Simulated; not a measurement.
Geometry optimisation of Cu(NH3)(vinyl) (C2H6CuN).

```yaml
crystal:
  periodic: [false, false, false]
  atoms:
    - {symbol: Cu, position_ang: [-0.085140, -0.315530, 0.459760]}
    - {symbol: N, position_ang: [-0.089800, -0.327060, 2.414210]}
    - {symbol: H, position_ang: [-0.381490, -1.243010, 2.751180]}
    - {symbol: H, position_ang: [-0.736950, 0.385400, 2.747580]}
    - {symbol: H, position_ang: [0.849710, -0.119600, 2.748490]}
    - {symbol: C, position_ang: [-0.074590, -0.275330, -1.472980]}
    - {symbol: C, position_ang: [0.199740, 0.731870, -2.299370]}
    - {symbol: H, position_ang: [-0.325300, -1.195080, -2.020950]}
    - {symbol: H, position_ang: [0.468320, 1.719540, -1.946730]}
    - {symbol: H, position_ang: [0.175490, 0.638800, -3.381180]}
basis:
  gaussian: {orbitals: def2-SVP}
hamiltonian: {xc: pbe, dispersion: d4}
scf: {omitted_lower_state_checks: [starts]}
output: {orbitals: {seedname: orbitals}}
relax: {f_tol: 0.02, max_steps: 100}
```

```sh
$ dft run in.yaml --threads 4 --pin off --events-out ev --progress --plain --max-ram 3916MiB
```

It prints (some lines left out):

```
Functional definition: PBE
  name "PBE"
  cite "Perdew, Burke & Ernzerhof, Phys. Rev. Lett. 77, 3865 (1996) doi:10.1103/PhysRevLett.77.3865"
  parent pbe
  parameter kappa = 0.804
  parameter beta = 0.06672455060314922
  exchange = pbe_x(kappa = kappa, mu = beta*pi^2/3)
  correlation = pbe_c(beta = beta)
these checks for a lower state are left out or cut short: starts
mean field -48281.63285031 eV, -1774.3172807826 hartree, gradient 1.7e-5 eV, S^2 0.000000; 0 other end points of the search recorded, 0 dependent functions left out
the calculation of the forces begins
relax step   1: F+E_penalty+E_count = -48281.78984632 eV  Δ(F+E_penalty+E_count) = +0.000e0 eV  max|allowed force component| = 1.341e0 eV/Å  Δτ_max = 0.0000 Å  (28 SCF iters, accepted)
these checks for a lower state are left out or cut short: starts, cluster_reference, orbital_swaps, neighbouring_geometries, increment
mean field -48281.71188452 eV, -1774.3201852365 hartree, gradient 1.6e-5 eV, S^2 0.000000; 0 other end points of the search recorded, 0 dependent functions left out
the calculation of the forces begins
relax step   2: F+E_penalty+E_count = -48281.86932977 eV  Δ(F+E_penalty+E_count) = -7.948e-2 eV  max|allowed force component| = 5.699e-1 eV/Å  Δτ_max = 0.0412 Å  (33 SCF iters, accepted)
these checks for a lower state are left out or cut short: starts, cluster_reference, orbital_swaps, neighbouring_geometries, increment
mean field -48281.73014461 eV, -1774.3208562825 hartree, gradient 1.3e-5 eV, S^2 0.000000; 0 other end points of the search recorded, 0 dependent functions left out
the calculation of the forces begins
relax step   3: F+E_penalty+E_count = -48281.88841409 eV  Δ(F+E_penalty+E_count) = -1.908e-2 eV  max|allowed force component| = 5.771e-2 eV/Å  Δτ_max = 0.0349 Å  (32 SCF iters, accepted)
these checks for a lower state are left out or cut short: starts, cluster_reference, orbital_swaps, neighbouring_geometries, increment
mean field -48281.73091564 eV, -1774.3208846171 hartree, gradient 1.8e-5 eV, S^2 0.000000; 0 other end points of the search recorded, 0 dependent functions left out
the calculation of the forces begins
relax step   4: F+E_penalty+E_count = -48281.88917617 eV  Δ(F+E_penalty+E_count) = -7.621e-4 eV  max|allowed force component| = 4.613e-2 eV/Å  Δτ_max = 0.0068 Å  (33 SCF iters, accepted)
these checks for a lower state are left out or cut short: starts, cluster_reference, orbital_swaps, neighbouring_geometries, increment
mean field -48281.73107495 eV, -1774.3208904716 hartree, gradient 1.9e-5 eV, S^2 0.000000; 0 other end points of the search recorded, 0 dependent functions left out
the calculation of the forces begins
relax step   5: F+E_penalty+E_count = -48281.88933189 eV  Δ(F+E_penalty+E_count) = -1.557e-4 eV  max|allowed force component| = 2.028e-2 eV/Å  Δτ_max = 0.0100 Å  (34 SCF iters, accepted)
these checks for a lower state are left out or cut short: starts, cluster_reference, orbital_swaps, neighbouring_geometries, increment
mean field -48281.73118618 eV, -1774.3208945594 hartree, gradient 1.9e-5 eV, S^2 0.000000; 0 other end points of the search recorded, 0 dependent functions left out
the calculation of the forces begins
relax step   6: F+E_penalty+E_count = -48281.88933535 eV  Δ(F+E_penalty+E_count) = -3.464e-6 eV  max|allowed force component| = 2.160e-2 eV/Å  Δτ_max = 0.0053 Å  (34 SCF iters, accepted)
these checks for a lower state are left out or cut short: starts, cluster_reference, orbital_swaps, neighbouring_geometries, increment
mean field -48281.73128935 eV, -1774.3208983506 hartree, gradient 1.9e-5 eV, S^2 0.000000; 0 other end points of the search recorded, 0 dependent functions left out
the calculation of the forces begins
relax step   7: F+E_penalty+E_count = -48281.88946988 eV  Δ(F+E_penalty+E_count) = -1.345e-4 eV  max|allowed force component| = 1.046e-2 eV/Å  Δτ_max = 0.0069 Å  (34 SCF iters, accepted)
these checks for a lower state are left out or cut short: starts
mean field -48281.73128935 eV, -1774.3208983506 hartree, gradient 2.9e-5 eV, S^2 0.000000; 0 other end points of the search recorded, 0 dependent functions left out
the calculation of the forces begins
Total energy: -48281.88952689 eV, -1774.3267134732 hartree
Atom 0 at    -0.082050    -0.305248     0.396670 Å, force    -0.001450     0.000563    -0.006645 eV/Å
Atom 1 at    -0.086937    -0.316728     2.370487 Å, force     0.000934     0.000616     0.004562 eV/Å
Atom 2 at    -0.375384    -1.230163     2.752910 Å, force    -0.001047    -0.003472    -0.000154 eV/Å
Atom 3 at    -0.733054     0.384599     2.763496 Å, force    -0.001643     0.002590    -0.002542 eV/Å
Atom 4 at     0.844190    -0.113012     2.764546 Å, force     0.003121     0.001278    -0.001999 eV/Å
Atom 5 at    -0.083060    -0.307168    -1.474111 Å, force    -0.001483    -0.004589     0.009489 eV/Å
Atom 6 at     0.202937     0.738736    -2.284162 Å, force    -0.004632     0.005011     0.010464 eV/Å
Atom 7 at    -0.342476    -1.250410    -2.003994 Å, force     0.000702    -0.004109    -0.004880 eV/Å
Atom 8 at     0.475784     1.737336    -1.895608 Å, force     0.003854     0.002776    -0.001938 eV/Å
Atom 9 at     0.180040     0.662059    -3.390224 Å, force     0.001644    -0.000666    -0.006357 eV/Å
Dipole moment:    -0.026202    -0.091587     1.475041 e Å
Checks for a lower state left out: starts
```

Run time 10 s (4 threads of Arm Neoverse V1 on a shared host).
